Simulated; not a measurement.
Species: Au IV. Configuration: [Kr] 4d10 4f14 5s2 5p5.5 5d8 6d0.5 (fractional occupations, a model configuration).

All-electron calculation, non-relativistic Kohn-Sham, MS2 meta-GGA, spin-polarised, spherical densities, point nucleus; open shells are filled with parallel spins first (spin-orbit coupling, left out, can overturn this in heavy ions); meta-GGA in the generalised Kohn-Sham scheme; relativity is left out, which matters for an element this heavy. Program: a radial shooting solver on a logarithmic mesh with Libxc functionals.

Energy parts (hartree):
total: -17864.3395
kinetic: 17860.0406
electron-nucleus: -42438.4356
Hartree: 7053.4393
exchange-correlation: -339.3838

Orbitals (lengths in bohr, moments of r in powers of bohr; <r^-3> diverges for s and p1/2; r(max) is where P^2 peaks):
| orbital | occ. | eigenvalue (hartree) | <r^2> | r(max) | <r^-3> |
|---|---|---|---|---|---|
| 1s up | 1 | -2688.714 | 0.0004905 | 0.01272 | - |
| 1s down | 1 | -2688.712 | 0.0004905 | 0.01272 | - |
| 2s up | 1 | -450.1707 | 0.007629 | 0.06909 | - |
| 2s down | 1 | -450.1644 | 0.007629 | 0.06909 | - |
| 2p up | 3 | -432.6061 | 0.005633 | 0.05364 | 17430 |
| 2p down | 3 | -432.5997 | 0.005633 | 0.05364 | 17430 |
| 3s up | 1 | -106.6753 | 0.04720 | 0.1887 | - |
| 3s down | 1 | -106.6737 | 0.04719 | 0.1887 | - |
| 3p up | 3 | -98.40808 | 0.04351 | 0.1776 | 3794 |
| 3p down | 3 | -98.40500 | 0.04351 | 0.1776 | 3794 |
| 3d up | 5 | -83.10994 | 0.03356 | 0.1397 | 675.8 |
| 3d down | 5 | -83.10344 | 0.03356 | 0.1397 | 675.7 |
| 4s up | 1 | -23.85044 | 0.2258 | 0.4210 | - |
| 4s down | 1 | -23.84283 | 0.2258 | 0.4211 | - |
| 4p up | 3 | -20.26981 | 0.2320 | 0.4204 | 893.2 |
| 4p down | 3 | -20.26109 | 0.2319 | 0.4205 | 892.6 |
| 4d up | 5 | -13.73391 | 0.2448 | 0.4134 | 140.7 |
| 4d down | 5 | -13.72300 | 0.2446 | 0.4135 | 140.7 |
| 4f up | 7 | -5.01510 | 0.2852 | 0.3705 | 30.56 |
| 4f down | 7 | -5.00126 | 0.2838 | 0.3705 | 30.62 |
| 5s up | 1 | -4.67607 | 1.165 | 0.9354 | - |
| 5s down | 1 | -4.57802 | 1.159 | 0.9316 | - |
| 5p up | 3 | -3.53392 | 1.362 | 0.9907 | 151.1 |
| 5p down | 2.5 | -3.43662 | 1.360 | 0.9871 | 152.6 |
| 5d up | 5 | -1.71521 | 2.181 | 1.159 | 15.92 |
| 5d down | 3 | -1.63385 | 2.226 | 1.162 | 15.68 |
| 5f up | 0 | -0.42856 | 16.84 | 3.334 | 0.2585 |
| 6s up | 0 | -1.15691 | 6.812 | 2.235 | - |
| 6s down | 0 | -1.12324 | 6.764 | 2.235 | - |
| 6p up | 0 | -0.90091 | 9.055 | 2.554 | 19.94 |
| 6p down | 0 | -0.86507 | 8.924 | 2.554 | 20.56 |
| 6d up | 0.5 | -0.55702 | 17.20 | 3.588 | 1.825 |

The highest occupied level is 6d up at -15.157 eV. The configuration is held as typed, so some empty levels lie below it. Spin moment in Bohr magnetons: 3. The electron density at the nucleus is 3.539e+05 e/bohr^3. The density falls to 0.001 e/bohr^3 at r = 3.85 bohr.

The run behind this took 0.21 s on one thread (processor not recorded).
